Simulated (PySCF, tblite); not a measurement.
Isomers of C5H6Cl2F (doublet state), one GFN2-xTB conformer each. Single-point energies are computed at B3LYP/pcH-1 (PySCF, gas phase, no added dispersion term), electronic only. GFN2-xTB treats the open shell by occupation alone, and not every SCF solution was tested for stability.

```tsv
SMILES	GFN2-xTB relative energy (kJ/mol)
C/C(CF)=C(/Cl)[CH]Cl	0.0
[CH2]/C(CF)=C(/Cl)CCl	21.6
```

Conformers: `[CH3:1]/[C:2]([CH2:3][F:4])=[C:5](/[Cl:6])[CH:7][Cl:8]` (doublet state) with C1–C2–C3–F4 1°, C2–C5–C7–Cl8 0°; `[CH2:1]/[C:2]([CH2:3][F:4])=[C:5](/[Cl:6])[CH2:7][Cl:8]` (doublet state) with H–C1–C2–C3 0° and -179°, C1–C2–C3–F4 -4°, C2–C5–C7–Cl8 -78°.

**Question.** What does B3LYP/pcH-1 give for the same structures?

**Answer.** 
```csv
SMILES,B3LYP/pcH-1 E (Eh),B3LYP/pcH-1 (kJ/mol),GFN2-xTB (kJ/mol),point group
[CH2]/C(CF)=C(/Cl)CCl,-1214.34701,0.0,21.6,C1
C/C(CF)=C(/Cl)[CH]Cl,-1214.34113,15.4,0.0,Cs
```

GFN2-xTB puts C/C(CF)=C(/Cl)[CH]Cl lowest instead. Neighbours under 21 kJ/mol apart ([CH2]/C(CF)=C(/Cl)CCl and C/C(CF)=C(/Cl)[CH]Cl) can change places with a better method, another conformer or zero-point energy.

**Question.** What happens when harmonic zero-point energies from GFN2-xTB frequencies are added?

**Answer.** 
```
               SMILES  ZPE (kJ/mol)  electronic (kJ/mol)  with ZPE (kJ/mol)
[CH2]/C(CF)=C(/Cl)CCl         249.0                  0.0                0.0
 C/C(CF)=C(/Cl)[CH]Cl         248.5                 15.4               15.0
```

The zero-point energies span 0.5 kJ/mol. The order is unchanged.

Wall-clock times with 14 atoms in the input: PySCF (2 runs), 83 s to 1.7 min each. They ran on one thread of Arm Neoverse V2. Each time covers all that its run computed. The hosts were shared, so the times are rough.
